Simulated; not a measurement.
Values are calculated unless marked as measured or tabulated.
Ionisation of the bohrium ion Bh+, [Rn] 5f14 6d4 7s2, to [Rn] 5f14 6d4 7s1 as the strength of local exchange is varied. Code: a radial shooting solver on a logarithmic mesh with Libxc functionals. Model: scalar-relativistic Kohn-Sham, Slater X-alpha exchange (alpha = 2/3 is LDA exchange), no correlation, spin-polarised, spherical densities, point nucleus; open shells are filled with parallel spins first (spin-orbit coupling, left out, can overturn this in heavy ions).

alpha  E(Bh+) (hartree)  exchange (hartree)  IE (eV)  -e of the level emptied (eV)  <r> of it (bohr)
0.667       -41537.5724           -595.1190   15.989                   12.710 (7s)             2.779
0.708       -41574.6021           -632.2872   16.250                   12.992 (7s)             2.763
0.843       -41696.7723           -755.1487   17.135                   13.957 (7s)             2.711
0.919       -41765.7137           -824.6379   17.652                   14.523 (7s)             2.682
1.015       -41852.9664           -912.7456   18.324                   15.261 (7s)             2.646
x           -41569.1809           -626.8437   16.211                   12.951 (7s)             2.765

Which alpha was used in the last row?

Answer. alpha = 0.702. NIST Atomic Spectra Database: 17.5 +/- 0.5 eV (semi-empirical). The Delta-SCF value meets it near alpha = 0.90. Open shells are spherical and high-spin; term and fine-structure splittings are not resolved. Spin-orbit splitting is averaged out at the scalar-relativistic level.

Time and hardware: 12 timed runs behind this took 0.57 to 0.69 s of wall time each (median 0.59 s), on one thread (processor not recorded).
